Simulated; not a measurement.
PBE against CCSD(T) for CsF. Each level is taken at its own relaxed geometries (where no basis is named, def2-TZVP with def2 ECPs; correlated levels with the program's default frozen cores; DFT functionals carry a dispersion term only where D3 is named).

The structure compared is the lowest at CCSD(T) among those that both levels reach and that pass the checks made (modes over 15 cm⁻¹, clear bonding, no singlet with degenerate open orbitals and, where defined, T1 under 0.022 for singlets or 0.03 for open shells and <S²> within 0.1 of the pure value). Its geometry at CCSD(T):

```xyz
2

Cs    -0.6363    -0.5445    -0.8744
F      0.6363     0.5445     0.8744
```
Charge 0, spin multiplicity 1.

```csv
quantity,PBE,r2SCAN,r2SCANh,B3LYP (VWN5),PBE0,CAM-B3LYP,MP2,CCSD(T)
mean F–Cs bond of the singlet (Å),?,2.390,2.387,2.405,2.380,2.397,2.418,2.422
highest mode of the singlet (cm⁻¹),?,360,362,352,362,358,344,344
```

Problem. Estimate the withheld PBE values from the levels shown.

Solution. 
- mean F–Cs bond of the singlet (Å), PBE: 2.389
- highest mode of the singlet (cm⁻¹), PBE: 355

PBE − CCSD(T): mean F–Cs bond of the singlet (Å) -0.033; highest mode of the singlet (cm⁻¹) +12.

Singlets are restricted at MP2, CCSD(T). Singlets are unrestricted at PBE, r2SCAN, r2SCANh, B3LYP (VWN5), PBE0, CAM-B3LYP. CCSD(T) started from a stationary point reached with r2SCANh/def2-TZVP with def2 ECPs; MP2 started from a stationary point reached with r2SCANh/def2-TZVP with def2 ECPs. Multiplicity 3 is left out (a mode under 15 cm⁻¹ at CCSD(T)). Multiplicity 5 is left out (unconverged or unlike at the two levels, or too high above the lowest end found). 

CCSD(T) is a level with limits of its own, so these are differences from it and not errors. Differences are taken before rounding.
Spin–orbit coupling is left out, which matters for heavy atoms.
CCSD(T): Frozen orbitals beyond the core potentials: 1.
Bonds are judged by distance (1.2 times the sum of covalent radii, 1.32 for bridging hydrogen, 1.5 where pieces are held stiffly; atoms across a flat four-ring of two O, N, S or halogen bridges, and doubly bridged s-block atoms, are not joined).
